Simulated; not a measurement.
The gradient vanishes at this geometry of Si(Me)3(OH) (point group Cs).

```xyz
15

C     -0.2356     1.2261    -1.2587
Si    -0.1870     0.0816     0.2204
C     -0.9609    -1.5622    -0.1830
C      1.5857    -0.1310     0.7795
O     -1.1152     0.6915     1.4566
H      0.3390     0.8165    -2.0950
H      0.1882     2.2073    -1.0235
H     -1.2617     1.3810    -1.6031
H     -0.9447    -2.2252     0.6859
H     -0.4305    -2.0629    -0.9976
H     -2.0033    -1.4378    -0.4879
H      2.2002    -0.5718    -0.0113
H      2.0414     0.8270     1.0483
H      1.6470    -0.7853     1.6534
H     -0.8627     1.5455     1.8162
```
Charge 0, spin multiplicity 1.

Problem. A frequency calculation with r2SCAN/def2-TZVP, unrestricted as run follows. What does it show?

Solution. Minimum. Modes (cm⁻¹): 132, 151, 170, 172, 194, 214, 232, 275, 282, 610, 663, 681 (the lowest ones). No other multiplicity that converged ends lower. At this point <S²> = 0.00.
